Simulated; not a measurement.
Hs2+, 106 electrons, occupied as [Rn] 5f14 6d5 7s1 (the NIST ground configuration). All-electron calculation, Dirac Kohn-Sham, PBE, spin-unpolarised, spherical densities, finite nucleus; open shells are shared between the two j in proportion to 2j + 1; Fermi nuclear charge, rms radius 5.97 fm (estimated from 0.836 A^(1/3) + 0.57 fm). Program: a radial shooting solver on a logarithmic mesh with Libxc functionals.

Normalised radial functions P(r) = r R(r) (large component), r in bohr:

r           6p1/2    6p3/2    5f7/2
0.001171   0.0379   0.0033   0.0000
0.001863   0.0546   0.0075   0.0000
0.002962   0.0797   0.0166   0.0000
0.004711   0.1166   0.0353   0.0000
0.007493   0.1668   0.0704   0.0001
0.01192    0.2202   0.1269   0.0007
0.01895    0.2355   0.1903   0.0036
0.03014    0.1294   0.1952   0.0171
0.04794   -0.1402   0.0345   0.0693
0.07625   -0.3234  -0.2371   0.2243
0.1213     0.0444  -0.1601   0.5165
0.1929     0.4415   0.3360   0.6766
0.3067    -0.2822   0.0560   0.1212
0.4878    -0.4660  -0.5527  -0.9215
0.7759     0.8328   0.3349  -1.1816
1.234      1.0079   1.0301  -0.6219
1.962      0.3046   0.5316  -0.1569
3.121      0.0246   0.0843  -0.0162
4.964      0.0003   0.0029  -0.0004
7.895      0.0000   0.0000  0.0000

6p1/2: eigenvalue -90.554 eV, 4 radial nodes at r = 0.0386, 0.117, 0.269, 0.585 bohr, <r> = 1.11 bohr, 90 % of the charge inside 1.59 bohr. 6p3/2: eigenvalue -59.909 eV, 4 radial nodes at r = 0.0509, 0.142, 0.316, 0.686 bohr, <r> = 1.35 bohr, 90 % of the charge inside 1.94 bohr. 5f7/2: eigenvalue -59.699 eV, 1 radial node at r = 0.324 bohr, <r> = 0.813 bohr, 90 % of the charge inside 1.24 bohr.

Time and hardware: the run behind this took 0.23 s of wall time on one thread (processor not recorded).
